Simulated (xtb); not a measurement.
xtb input:

```bash
xtb mol.xyz --gfn 2 --sp --chrg 0 --uhf 0
```
mol.xyz:
```
12

C     -1.64689942    -0.75780096     0.66812012
C     -0.45192723     0.18576980     0.66047501
O     -0.72986466     1.40683897    -0.00022564
C      0.73744896    -0.44877477    -0.04107498
F      1.81690886     0.38291310    -0.01106905
F      0.45756909    -0.70903630    -1.35158376
H     -1.40281960    -1.70258676     1.15859310
H     -1.97170223    -0.96286638    -0.35165578
H     -2.47648915    -0.30702054     1.21616471
H     -0.11987733     0.37249152     1.69151831
H     -1.51749609     1.79654677     0.39250015
H      1.02526641    -1.39133212     0.43343908
```

Problem. What final total energy does it print?

Solution. -23.00489 Eh (GFN2-xTB).
